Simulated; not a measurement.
Reactions of CH3F2NSi (`FC=N[SiH2]F`).

Isolated molecules relaxed with PBE0-D4/def2-TZVP; ΔE leaves out vibrations. CCSD(T)/CBS adds triple-zeta CCSD(T) − MP2 to the extrapolated MP2 energy (def2 sets, frozen cores). This one scheme is used for every species. Double bonds are as drawn, so ΔE can hold a change between cis and trans. DFT in def2-TZVPP. B3LYP here is the variant with VWN-RPA as its local correlation; programs differ in this. One conformer a species, not always the lowest.

| reaction | CCSD(T)/CBS(def2) (eV) |
| --- | --- |
| `F/C=N/[SiH2]F` + `NBO` → `NBO[SiH2]F` + `N=CF` | ? |
| `F/C=N/[SiH2]F` + `OC(O)F` → `OC(F)O[SiH2]F` + `N=CF` | -0.46 |
| `F/C=N/[SiH2]F` + `O=CO` → `O=CO[SiH2]F` + `N=CF` | ? |
| `F/C=N/[SiH2]F` + `O[SiH2]F` → `F[SiH2]O[SiH2]F` + `N=CF` | -0.65 |
| `F/C=N/[SiH2]F` + PH₃ → `F[SiH2]P` + `N=CF` | 0.50 |
| `F/C=N/[SiH2]F` + H–F → `F[SiH2]F` + `N=CF` | -0.87 |

Q: Fill in the missing values. (Estimate.)

A: Computed: `F/C=N/[SiH2]F` + `NBO` → `NBO[SiH2]F` + `N=CF`: -0.51 eV; `F/C=N/[SiH2]F` + `O=CO` → `O=CO[SiH2]F` + `N=CF`: -0.30 eV.

Largest T1 diagnostic: 0.016, for `O=CO`.

Wall times of runs on species here (2 to 10 atoms): PBE0-D4/def2-TZVPP single point (14 runs), 0.15 to 3.9 s each; PBE0-D4/def2-TZVP vibrational analysis (12 runs), 1.2 s to 2.6 min each. They ran on 2 to 4 threads of various AMD EPYC, Arm Neoverse and Intel Xeon processors (where recorded). Some hosts were shared, and the program was a development build.
